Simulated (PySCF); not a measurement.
A GIAO shielding run with PySCF (density fitting, scalar relativity only through the core potential, gas phase) on `[I][Zr+]1234([I])([I])<-[cH]5[cH]->1[cH]->2[cH-]->3[cH]->45`, C₅H₅I₃Zr:

```
$ OMP_NUM_THREADS=1 python probes_run.py task.json out

{"job": {"kind": "nmr", "xc": "B3LYP", "basis": {"default": "pcSseg-1", "I": "def2-TZVP", "Zr": "def2-TZVP"}, "pop": false}, "charge": 0, "multiplicity": 1}
Zr     0.030846     0.003712    -1.313527
C     -1.225304    -0.089941     0.824371
C     -0.474774     1.111828     0.860884
C      0.897561     0.767348     0.884723
C      0.995824    -0.648826     0.882612
C     -0.315550    -1.177655     0.851836
H     -2.311457    -0.165629     0.774425
H     -0.881775     2.121167     0.856621
H      1.734061     1.465373     0.889276
H      1.920884    -1.223674     0.888592
H     -0.581508    -2.233121     0.837070
I      2.564745     0.003234    -2.314964
I     -1.176323     2.173084    -2.435728
I     -1.196659    -2.150700    -2.442979
```

Hardware: 1 thread of an Intel Xeon, shared host. The job also computes ring-centre shieldings.

(1) How large is the calculation?

(2) How long does it take, and how much memory does it need?

(3) And these other runs on the same molecule and hardware: GIAO shielding at PBE0/pcSseg-1 (def2-TZVP on I, def2-TZVP on Zr)?

Answers

(1) 122 electrons, 300 basis functions and 1528 auxiliary functions.

(2) 5.2 min of wall time, with 23 SCF cycles and 5 response iterations; peak memory 1.7 GiB. Times on a shared host scatter by some tens of per cent.

(3) PBE0/pcSseg-1 (def2-TZVP on I, def2-TZVP on Zr): 300 functions, 6 min.
